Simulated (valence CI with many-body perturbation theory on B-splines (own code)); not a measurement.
**E1 transitions of Bk XCI**

Level of theory: configuration interaction combined with many-body perturbation theory (CI+MBPT): five valence electrons over a frozen Dirac-Fock core [He], radial functions for each j: 11 s, 11 p, 10 d, 8 f, 5 g, 2 h, with the one-electron correlation potential Σ1 (screened to all orders), the two-electron term Σ2, the three-electron term Σ3, Breit, model QED; selected single and double excitations, second order for the rest, scaled by the run's own slope (own B-spline code, finite nucleus).

The last digits are not significant, and no measured levels were compared; by estimate large intervals hold to a few tenths of a per cent, small ones and those within an open d or f shell to about a per cent. Among the levels kept, up to 7600 cm⁻¹ of a level comes from second order outside the variational space, and about a tenth of that is noise between levels of different J, which matters for small intervals.

Lines 151 to 200 of 600 in falling wavelength, among levels below 2005.9 Ry, chosen from the strongest by gf and those to the six lowest levels. Wavelengths and rates use the calculated energies. Electric multipoles are in the length gauge, E1 and E2 with the static RPA response of the core. Weak lines are less certain than strong ones. Lines between different terms over intervals too small for the method are left out, as are lines whose strength nearly cancels. The highest levels of a list are the least certain.

Levels are named by their leading jj configuration (3d3/2^4 stands for four electrons in 3d with j = 3/2), which in mixed levels can hold well under half, so a name can repeat and another be missing. Letters in brackets count levels of one name in rising energy.

```csv
λ vac (nm),Upper,Lower,A (s⁻¹),S (a.u.) with core polarisation,S without
0.7348,(2s^2 2p1/2 2p3/2 3d3/2) J=5/2 [b],(2s^2 2p1/2 2p3/2 3p1/2) J=5/2,5.66e+12,6.64e-03,6.64e-03
0.7340,(2s^2 2p1/2 2p3/2 3p3/2) J=1/2 [a],(2s^2 2p1/2 2p3/2 3s) J=3/2 [a],3.61e+12,1.41e-03,1.41e-03
0.7334,(2s 2p1/2^2 2p3/2 3p3/2) J=5/2 [a],(2s 2p1/2^2 2p3/2 3s) J=3/2 [a],6.78e+12,7.92e-03,7.92e-03
0.7327,(2s 2p1/2^2 2p3/2 3p3/2) J=1/2 [a],(2s 2p1/2^2 2p3/2 3s) J=3/2 [a],2.06e+13,8.02e-03,8.02e-03
0.7326,(2s^2 2p1/2 2p3/2 3d5/2) J=3/2 [a],(2s 2p1/2^2 2p3/2 3s) J=5/2,2.20e+12,1.71e-03,1.71e-03
0.7321,(2s^2 2p1/2 2p3/2 3d3/2) J=3/2 [b],(2s^2 2p1/2 2p3/2 3p1/2) J=5/2,3.83e+12,2.97e-03,2.97e-03
0.7320,(2s^2 2p1/2 2p3/2 3p3/2) J=3/2 [a],(2s^2 2p1/2 2p3/2 3s) J=3/2 [a],2.59e+12,2.01e-03,2.01e-03
0.7309,(2s 2p1/2^2 2p3/2 3p3/2) J=7/2,(2s 2p1/2^2 2p3/2 3s) J=5/2,1.57e+13,2.42e-02,2.42e-02
0.7308,(2s 2p1/2^2 2p3/2 3p3/2) J=3/2 [b],(2s 2p1/2^2 2p3/2 3s) J=3/2 [b],1.16e+13,8.94e-03,8.94e-03
0.7306,(2s^2 2p1/2 2p3/2 3d3/2) J=5/2 [b],(2s^2 2p1/2 2p3/2 3p1/2) J=3/2 [a],1.48e+12,1.71e-03,1.71e-03
0.7304,(2s^2 2p3/2^2 3p3/2) J=3/2 [b],(2s^2 2p3/2^2 3s) J=1/2,2.33e+13,1.79e-02,1.79e-02
0.7292,(2s^2 2p1/2^2 3p3/2) J=3/2,(2s^2 2p1/2^2 3s) J=1/2,2.67e+13,2.05e-02,2.05e-02
0.7279,(2s^2 2p1/2 2p3/2 3d3/2) J=3/2 [b],(2s^2 2p1/2 2p3/2 3p1/2) J=3/2 [a],3.20e+12,2.43e-03,2.43e-03
0.7271,(2s^2 2p1/2 2p3/2 3p3/2) J=3/2 [b],(2s^2 2p1/2 2p3/2 3s) J=3/2 [b],6.66e+12,5.06e-03,5.06e-03
0.7255,(2s 2p1/2^2 2p3/2 3p3/2) J=3/2 [a],(2s 2p1/2^2 2p3/2 3s) J=5/2,3.09e+12,2.33e-03,2.33e-03
0.7240,(2s^2 2p1/2 2p3/2 3d5/2) J=5/2 [b],(2s 2p1/2^2 2p3/2 3s) J=5/2,4.60e+12,5.17e-03,5.17e-03
0.7239,(2s^2 2p1/2 2p3/2 3p3/2) J=5/2 [b],(2s^2 2p1/2 2p3/2 3s) J=3/2 [b],1.34e+13,1.50e-02,1.50e-02
0.7238,(2s 2p1/2^2 2p3/2 3p3/2) J=3/2 [b],(2s 2p1/2^2 2p3/2 3s) J=1/2,1.47e+13,1.10e-02,1.10e-02
0.7223,(2s^2 2p1/2 2p3/2 3p3/2) J=3/2 [b],(2s^2 2p1/2 2p3/2 3s) J=5/2,2.44e+12,1.82e-03,1.82e-03
0.7215,(2s^2 2p1/2 2p3/2 3p3/2) J=3/2 [b],(2s^2 2p1/2 2p3/2 3s) J=1/2,9.04e+12,6.70e-03,6.70e-03
0.7213,(2s^2 2p1/2 2p3/2 3d3/2) J=1/2 [b],(2s^2 2p1/2 2p3/2 3p1/2) J=3/2 [a],5.57e+12,2.06e-03,2.06e-03
0.7202,(2s 2p1/2^2 2p3/2 3p3/2) J=1/2 [b],(2s 2p1/2^2 2p3/2 3s) J=1/2,2.15e+13,7.93e-03,7.93e-03
0.7191,(2s^2 2p1/2 2p3/2 3p3/2) J=5/2 [b],(2s^2 2p1/2 2p3/2 3s) J=5/2,1.38e+13,1.52e-02,1.52e-02
0.7154,(2s^2 2p1/2 2p3/2 3p3/2) J=3/2 [b],(2s^2 2p1/2 2p3/2 3s) J=3/2 [a],1.00e+13,7.23e-03,7.23e-03
0.7145,(2s 2p1/2^2 2p3/2 3p3/2) J=5/2 [a],(2s 2p1/2^2 2p3/2 3s) J=5/2,1.02e+13,1.10e-02,1.10e-02
0.7114,(2s^2 2p3/2^2 3p3/2) J=3/2 [a],(2s^2 2p3/2^2 3s) J=3/2,2.02e+13,1.44e-02,1.44e-02
0.7082,(2s^2 2p1/2 2p3/2 3p3/2) J=1/2 [b],(2s^2 2p1/2 2p3/2 3s) J=3/2 [b],2.20e+13,7.70e-03,7.70e-03
0.7047,(2s^2 2p3/2^2 3p3/2) J=3/2 [a],(2s^2 2p3/2^2 3s) J=5/2,5.20e+12,3.59e-03,3.59e-03
0.7028,(2s^2 2p1/2 2p3/2 3p3/2) J=1/2 [b],(2s^2 2p1/2 2p3/2 3s) J=1/2,7.53e+12,2.58e-03,2.58e-03
0.6990,(2s^2 2p1/2^2 4f5/2) J=5/2,(2s 2p1/2^2 2p3/2 3p1/2) J=3/2 [b],1.10e+12,1.11e-03,1.11e-03
0.6956,(2s^2 2p1/2^2 6d3/2) J=3/2,(2s^2 2p1/2^2 5p1/2) J=1/2,1.32e+13,8.76e-03,8.76e-03
0.6955,(2s^2 2p3/2^2 3p3/2) J=3/2 [b],(2s^2 2p3/2^2 3s) J=3/2,3.27e+12,2.17e-03,2.17e-03
0.6948,(2s 2p1/2^2 2p3/2 3p3/2) J=5/2 [b],(2s 2p1/2^2 2p3/2 3s) J=3/2 [a],2.85e+12,2.83e-03,2.83e-03
0.6878,(2s^2 2p1/2^2 6p3/2) J=3/2,(2s^2 2p1/2^2 5s) J=1/2,5.56e+12,3.57e-03,3.57e-03
0.6813,(2s 2p1/2^2 2p3/2 3p3/2) J=1/2 [b],(2s 2p1/2^2 2p3/2 3s) J=3/2 [a],4.77e+12,1.49e-03,1.49e-03
0.5346,(2s^2 2p1/2^2 5p1/2) J=1/2,(2s^2 2p1/2^2 4d3/2) J=3/2,4.16e+13,6.27e-03,6.27e-03
0.5309,(2s^2 2p1/2^2 5s) J=1/2,(2s^2 2p1/2^2 4p3/2) J=3/2,8.09e+13,1.19e-02,1.19e-02
0.5171,(2s^2 2p1/2^2 5g9/2) J=9/2,(2s 2p1/2^2 2p3/2 3d5/2) J=7/2 [b],4.87e+12,3.32e-03,3.32e-03
0.4997,(2s^2 2p1/2^2 5d3/2) J=3/2,(2s^2 2p1/2^2 4f5/2) J=5/2,5.79e+12,1.43e-03,1.43e-03
0.4988,(2s^2 2p1/2^2 5p3/2) J=3/2,(2s^2 2p1/2^2 4d5/2) J=5/2,1.94e+13,4.75e-03,4.75e-03
0.4956,(2s^2 2p1/2^2 5d5/2) J=5/2,(2s^2 2p1/2^2 4f7/2) J=7/2,4.34e+12,1.56e-03,1.56e-03
0.4864,(2s^2 2p1/2^2 5g7/2) J=7/2,(2s^2 2p1/2^2 4f7/2) J=7/2,1.00e+13,4.55e-03,4.55e-03
0.4825,(2s^2 2p1/2^2 5g9/2) J=9/2,(2s^2 2p1/2^2 4f7/2) J=7/2,2.85e+14,1.58e-01,1.58e-01
0.4772,(2s^2 2p1/2^2 5f5/2) J=5/2,(2s^2 2p1/2^2 4d5/2) J=5/2,1.20e+13,3.86e-03,3.86e-03
0.4754,(2s^2 2p1/2^2 5g7/2) J=7/2,(2s^2 2p1/2^2 4f5/2) J=5/2,2.73e+14,1.16e-01,1.16e-01
0.4709,(2s^2 2p1/2^2 5f7/2) J=7/2,(2s^2 2p1/2^2 4d5/2) J=5/2,1.76e+14,7.27e-02,7.27e-02
0.4577,(2s^2 2p1/2^2 5d3/2) J=3/2,(2s^2 2p1/2^2 4p3/2) J=3/2,1.82e+13,3.45e-03,3.45e-03
0.4542,(2s^2 2p1/2^2 5g7/2) J=7/2,(2s 2p1/2^2 2p3/2 3d3/2) J=5/2 [b],1.45e+13,5.35e-03,5.35e-03
0.4508,(2s^2 2p1/2^2 5f5/2) J=5/2,(2s^2 2p1/2^2 4d3/2) J=3/2,1.65e+14,4.47e-02,4.47e-02
0.4446,(2s^2 2p1/2^2 5d5/2) J=5/2,(2s^2 2p1/2^2 4p3/2) J=3/2,9.46e+13,2.46e-02,2.46e-02
```

Cost: the run behind this needed 4.1 min (wall time) on one thread of Arm Neoverse N1. The host was shared, so the time is rough.
